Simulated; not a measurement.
**Which is lower?**

Two isomers of CH5LiOSi, singlet, relaxed at PBE0-D4/def2-TZVP (vibrations not checked).

A:

```tsv
atom	x (Å)	y (Å)	z (Å)
Li1	-2.3519	-0.3642	2.2650
O2	-1.3215	0.1019	1.1081
Si3	-0.3408	0.6312	-0.0390
C4	0.9740	-0.6168	-0.5259
H5	0.3811	1.8836	0.3725
H6	-1.0858	0.9885	-1.2946
H7	0.5209	-1.5377	-0.9036
H8	1.6052	-0.8760	0.3288
H9	1.6187	-0.2105	-1.3113
```

B:

```xyz
9
angstrom
Li -2.3099 0.4024 0.5548
Si -0.3391 1.5993 0.0969
O -0.6739 -0.1537 0.1592
C 0.3215 -1.1182 -0.0878
H 0.3507 1.7122 -1.2469
H 0.8834 1.6897 0.9866
H 1.1416 -1.0128 0.6302
H 0.7291 -0.9962 -1.0968
H -0.1032 -2.1227 0.0039
```

Program: an electronic-structure code. Basis: def2-TZVPP. Cores are frozen in the correlated methods. The outer core shell of Li, Na, Mg and K is correlated. B3LYP uses VWN-RPA correlation.

Which structure is lower at CCSD(T), and by how much? (Judge from chemistry; the value comes from the calculation.)

The calculation gives: A, by 2.333 eV (electronic energy, against the other). By their contacts, A is CH₅LiOSi ([Li][O][SiH2][CH3]) and B is CH₅LiOSi ([CH3][O]1[Li][SiH2]1).

All methods give the same order:

```csv
method,E(B) − E(A) (eV)
PBE-D4,2.174
r2SCAN-D4,2.378
PBE0-D4,2.247
B3LYP-D4,2.318
wB97M-V,2.316
HF,2.407
MP2,2.529
CCSD,2.349
CCSD(T),2.333
```

T1 diagnostic: at most 0.013.

Labels in which every atom is bracketed show which atoms are joined, not bond orders.

Cost: 12 timed runs behind this (inputs of 9 atoms) needed 1.9 to 49 s of wall time each (median 3.6 s), on 2 threads of Arm Neoverse V2. Among them: PBE-D4/def2-TZVPP (2 runs), 1.9 to 2.1 s each; PBE0-D4/def2-TZVPP (2 runs), 2.6 to 2.9 s each; r2SCAN-D4/def2-TZVPP (2 runs), 4.4 to 4.5 s each; CCSD(T)/def2-TZVPP (2 runs), 21 to 49 s each. This isn't a like-for-like benchmark. The hosts were shared with other jobs. The program was a development build.
